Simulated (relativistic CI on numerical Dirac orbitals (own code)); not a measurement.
## Line list: Forbidden lines, Db LV

Method of calculation: Dirac-Coulomb-Breit CI, KLI orbitals optimised for each configuration, QED by a radiative potential, unscaled Slater integrals (own radial code, finite nucleus).

Configuration list (outside the closed core [Ar] 3d10 4p6 4d10): 4s2 4f5, 4s2 4f4 5s, 4s2 4f4 5p, 4s2 4f3 5s2, 4s 4f6, 4s2 4f3 5s 5p, 4s2 4f3 5p2, 4s2 4f4 6s. Levels of other configurations are missing.

| λ vac (Å) | Lower | Upper | Type | A (s⁻¹) | gf | Branching (%) |
| --- | --- | --- | --- | --- | --- | --- |
| 364.90 | 4s2 4f5 6H°_5/2 [3] | 4s2 4f5 4F°_5/2 [25] | M1 | 2.31e+05 | 2.77e-05 | 60.7 |
| 384.81 | 4s2 4f5 4G°_7/2 [2] | 4s2 4f5 6F°_7/2 [20] | M1 | 1.09e+05 | 1.94e-05 | 23.3 |
| 406.30 | 4s2 4f5 4G°_7/2 [2] | 4s2 4f5 6F°_5/2 [16] | M1 | 2.00e+05 | 2.97e-05 | 32.1 |
| 407.09 | 4s2 4f5 6H°_5/2 [3] | 4s2 4f5 6F°_7/2 [20] | M1 | 3.07e+05 | 6.11e-05 | 65.8 |
| 414.77 | 4s2 4f5 4F°_3/2 [4] | 4s2 4f5 2P°_1/2 [21] | M1 | 3.57e+05 | 1.84e-05 | 84.9 |
| 423.22 | 4s2 4f5 4F°_3/2 [4] | 4s2 4f5 4F°_3/2 [18] | M1 | 1.36e+05 | 1.46e-05 | 33.5 |
| 425.65 | 4s2 4f5 2H°_9/2 [7] | 4s2 4f5 4G°_7/2 [26] | M1 | 1.59e+05 | 3.46e-05 | 75.2 |
| 425.85 | 4s2 4f5 4G°_7/2 [2] | 4s2 4f5 6H°_9/2 [15] | M1 | 5.21e+05 | 1.42e-04 | 91.5 |
| 431.23 | 4s2 4f5 6H°_5/2 [3] | 4s2 4f5 6F°_5/2 [16] | M1 | 2.47e+05 | 4.14e-05 | 39.7 |
| 446.95 | 4s2 4f5 4F°_3/2 [4] | 4s2 4f5 6F°_5/2 [16] | M1 | 1.71e+05 | 3.08e-05 | 27.5 |
| 447.90 | 4s2 4f5 2L°_15/2 [6] | 4s2 4f5 4M°_17/2 [24] | M1 | 1.96e+05 | 1.06e-04 | 100.0 |
| 449.48 | 4s2 4f5 4G°_5/2 [1] | 4s2 4f5 4F°_3/2 [4] | M1 | 1.59e+05 | 1.93e-05 | 100.0 |
| 461.13 | 4s2 4f5 4D°_1/2 [5] | 4s2 4f5 4F°_3/2 [18] | M1 | 2.32e+05 | 2.96e-05 | 57.0 |
| 466.58 | 4s2 4f5 4G°_5/2 [1] | 4s2 4f5 6H°_5/2 [3] | M1 | 2.62e+05 | 5.14e-05 | 100.0 |
| 484.78 | 4s2 4f5 2L°_15/2 [6] | 4s2 4f5 4M°_15/2 [17] | M1 | 2.40e+05 | 1.35e-04 | 88.9 |
| 494.96 | 4s2 4f5 2H°_9/2 [7] | 4s2 4f5 6H°_11/2 [19] | M1 | 1.74e+05 | 7.66e-05 | 60.2 |
| 499.75 | 4s2 4f5 4G°_5/2 [1] | 4s2 4f5 4G°_7/2 [2] | M1 | 3.04e+05 | 9.09e-05 | 100.0 |
| 510.22 | 4s2 4f5 4I°_11/2 [8] | 4s2 4f5 4L°_13/2 [23] | M1 | 8.46e+04 | 4.62e-05 | 34.8 |
| 527.11 | 4s2 4f5 2K°_13/2 [9] | 4s2 4f5 4L°_13/2 [23] | M1 | 1.53e+05 | 8.94e-05 | 63.0 |
| 530.16 | 4s2 4f5 4I°_11/2 [8] | 4s2 4f5 6H°_11/2 [19] | M1 | 1.04e+05 | 5.27e-05 | 36.1 |

Terms are leading LS components. Brackets give the number of a level in order of energy, since labels repeat. The list gives strong lines, with weight on those to low levels, among the lowest 200 of 2907 levels, so that lines to higher ones, which can be the strongest, are missing. Levels whose partners in the same complex of configurations lie outside the list can be far off, and so can their lines. Rates are taken at the computed energies, electric ones in the length gauge.

At this charge energies of transitions that change n are usually good to better than 1 %, and those within a shell (Δn = 0) to a few per cent.

(1) From the table, what is the radiative lifetime of 4s2 4f5 6F°_5/2?

Results:

(1) The listed rates from this level add up to about 6.19e+05 s⁻¹, 99 % of its decay; with all channels τ = 1.60e-06 s.

LS names give the leading component of a level, which can be under half, so a name can repeat, a term be missing and a line seem to break the LS rules.

The calculation behind this took 1.4 s of wall time on one thread (processor not recorded).
